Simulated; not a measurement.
C+, configuration [He] 2s2 2p1. Method: scalar-relativistic Kohn-Sham, BLYP, spin-polarised, spherical densities, finite nucleus; open shells are filled with parallel spins first; Fermi nuclear charge, rms radius 2.4702 fm; computed with a radial shooting solver on a logarithmic mesh with Libxc functionals.

Normalised radial functions P(r) = r R(r), r in bohr:

```
   r/bohr * 1s up, o 1s down, + 2s up (the largest magnitude, 1.72, reaches the edge; | marks zero, & curves that meet)
  0.01269                             |+   &
  0.01733                             | +    &
  0.02368                             | +      &
  0.03209                             |  +        &
  0.04384                             |   +          &
   0.0599                             |   +             &
  0.08183                             |    +                &
   0.1118                             |     +                  &
   0.1527                             |     +                    &
   0.2086                             |    +                     &
   0.2828                             |  +                    &
   0.3863                             +                 &
   0.5278                        +    |           &
    0.721                   +         |     &
    0.985                +            | &
    1.346                +            &
    1.838                   +         &
    2.491                       +     &
    3.404                           + &
     4.65                            +&
```

1s up: eigenvalue -289.05 eV, 0 radial nodes, <r> = 0.271 bohr, 90 % of the charge inside 0.486 bohr. 1s down: eigenvalue -288.55 eV, 0 radial nodes, <r> = 0.270 bohr, 90 % of the charge inside 0.485 bohr. 2s up: eigenvalue -26.351 eV, 1 radial node at r = 0.375 bohr, <r> = 1.45 bohr, 90 % of the charge inside 2.29 bohr.

Run time: the run behind this took 0.11 s on one thread (processor not recorded).
